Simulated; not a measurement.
Exchange energies: the exact (Fock) value of the Kohn-Sham orbitals and density-functional approximations, as 100 (|E| - |E exact|)/|E exact|, negative where the magnitude is too small. Species: Tc14+ [Ar] 3d10 4s1; C4+ [He]. All-electron calculation, non-relativistic Kohn-Sham, exchange-only LDA, spin-polarised, spherical densities, point nucleus. Program: a radial shooting solver on a logarithmic mesh with Libxc functionals. Every spin shell is full or empty, so the densities are truly spherical. Functionals are evaluated on that one density, not self-consistently.

| functional | Tc14+ | C4+ |
|---|---|---|
| exact (hartree) | -115.123 | -3.49162 |
| LDA | -5.54 | -14.09 |
| PBE | -0.54 | -1.78 |
| PBEsol | -2.58 | -6.10 |
| PW91 | -0.12 | -1.48 |
| PW86 | -0.18 | +0.01 |
| OPTX | +0.98 | -0.40 |
| WC | -1.08 | -3.77 |
| AM05 | -5.05 | -10.87 |
| EV93 | -0.07 | +4.09 |
| r2SCAN | -0.13 | +0.16 |
| TASK | -2.27 | +0.16 |

Timing: of two timed runs behind this, the shorter needed 0.07 s of wall time and the longer 0.16 s, on one thread (processor not recorded).
